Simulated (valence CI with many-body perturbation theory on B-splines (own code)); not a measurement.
**Hyperfine factors and g values of Ds⁶⁰⁺**

Computed by relativistic CI+MBPT: four valence electrons over a frozen Dirac-Fock core [Kr] 4d10, radial functions for each j: 8 s, 8 p, 9 d, 9 f, 6 g, 3 h, 2 i, with the one-electron correlation potential Σ1, the two-electron term Σ2, the three-electron term Σ3, Breit, model QED; selected CI, second order for the rest, scaled by the run's own slope (own B-spline code, finite nucleus).

The last digits are not significant, and no measured levels were compared; by estimate large intervals hold to a few tenths of a per cent, small ones and those within an open d or f shell to about a per cent. Only levels of the ground parity were solved; by the run's estimate the other parity begins above the list, which can be wrong where configurations are misplaced. The start configuration was taken from a lighter ion of the sequence.

A/g_I is the dipole constant over the nuclear g factor μ/I (μ in nuclear magnetons, uniformly magnetised nucleus), B/Q the quadrupole constant per barn. Both hold the static response of the core; the bare values leave it out. Large factors of s and p1/2 electrons are usually good to 5 to 10 %; those of open d and f shells near neutrality can be off by tens of per cent, and small factors of p3/2, d and f electrons come from cancelling terms and can be off by a factor of two or in sign, in half-filled shells by more. B is blank for J = 1/2, where it vanishes, and for nearly pure S terms. Energies count from the lowest level. Levels with J = 0 are left out.

Levels are named by their leading jj configuration (3d3/2^4 stands for four electrons in 3d with j = 3/2), which in mixed levels can hold well under half, so a name can repeat and another be missing. Letters in brackets count levels of one name in rising energy.

```csv
Level,E (eV),g,A/g_I (MHz),A/g_I bare,B/Q (MHz/b),B/Q bare
(4f5/2^4) J=4,0.000,0.794,27700,27100,-22700,-20500
(4f5/2^4) J=2,7.119,0.848,26700,26700,18500,16700
(4f5/2^3 4f7/2) J=5 [a],35.056,0.947,21100,21400,-15700,-14300
(4f5/2^3 4f7/2) J=4 [a],39.008,0.939,22300,22700,-20200,-18000
(4f5/2^3 4f7/2) J=1 [a],40.940,0.280,52300,49300,4200,3720
(4f5/2^3 4f7/2) J=6 [a],41.693,0.958,21100,21500,214,30.3
(4f5/2^3 4f7/2) J=7,42.495,0.973,20700,21200,15800,13800
(4f5/2^3 4f7/2) J=3 [a],42.866,0.934,22700,23100,-20000,-17800
(4f5/2^3 4f7/2) J=8,43.033,0.984,20300,21000,31800,27900
(4f5/2^3 4f7/2) J=2 [a],43.398,0.785,28800,28300,-8740,-7650
(4f5/2^3 4f7/2) J=3 [b],44.412,1.071,15800,16800,22800,20400
(4f5/2^3 4f7/2) J=2 [b],46.306,1.265,8170,10400,-9270,-8740
(4f5/2^3 4f7/2) J=5 [b],48.983,1.034,17800,18700,5170,4070
(4f5/2^3 4f7/2) J=4 [b],53.325,1.095,15200,16400,28500,25200
(4f5/2^3 4f7/2) J=1 [b],56.843,1.490,-4540,-1700,7530,6630
(4f5/2^3 4f7/2) J=6 [b],60.501,1.031,18300,19200,32800,28900
(4f5/2^3 4f7/2) J=4 [c],60.553,1.057,17000,18000,10000,8790
(4f5/2^3 4f7/2) J=5 [c],64.768,1.072,16900,18100,51700,46200
(4f5/2^3 4f7/2) J=3 [c],64.783,1.114,14100,15400,5370,4570
(4f5/2^3 4f7/2) J=2 [c],65.006,1.215,8900,10500,23800,21400
(4f5/2^2 4f7/2^2) J=6 [a],73.875,1.021,17600,18200,-8780,-8000
(4f5/2^2 4f7/2^2) J=7 [a],77.714,1.041,17300,18100,3160,2560
(4f5/2^2 4f7/2^2) J=8 [a],79.199,1.051,17200,18100,16000,13700
(4f5/2^2 4f7/2^2) J=4 [a],80.166,0.992,19900,20600,-19700,-17300
(4f5/2^2 4f7/2^2) J=5 [a],80.325,1.077,15200,16100,-7980,-7440
(4f5/2^2 4f7/2^2) J=2 [a],81.367,0.978,20100,20600,3390,2840
(4f5/2^2 4f7/2^2) J=3 [a],81.900,0.961,20700,21100,-14900,-13300
(4f5/2^2 4f7/2^2) J=1 [a],83.335,1.001,19700,20400,-2670,-2480
(4f5/2^2 4f7/2^2) J=2 [b],83.655,1.323,3880,6020,2920,2590
(4f5/2^2 4f7/2^2) J=9,83.693,1.027,18000,18800,45100,40100
(4f5/2^2 4f7/2^2) J=8 [b],84.500,1.007,18800,19400,24000,21600
(4f5/2^2 4f7/2^2) J=4 [b],85.077,1.201,9510,11000,6030,4890
(4f5/2^2 4f7/2^2) J=6 [b],86.383,1.022,18200,19000,174,131
(4f5/2^2 4f7/2^2) J=5 [b],86.497,1.025,18600,19500,-5980,-5340
(4f5/2^2 4f7/2^2) J=2 [c],86.680,0.720,32700,32100,1650,1780
(4f5/2^2 4f7/2^2) J=4 [c],86.935,1.088,13900,14800,17700,15800
(4f5/2^2 4f7/2^2) J=3 [b],87.821,1.153,11300,12600,11400,10200
(4f5/2^2 4f7/2^2) J=7 [b],87.877,1.028,18400,19200,14600,13000
```

Time and hardware: the run behind this needed 3.5 min of wall time on one thread of Intel Xeon at 2.3 GHz. The host was shared, so the time is rough.
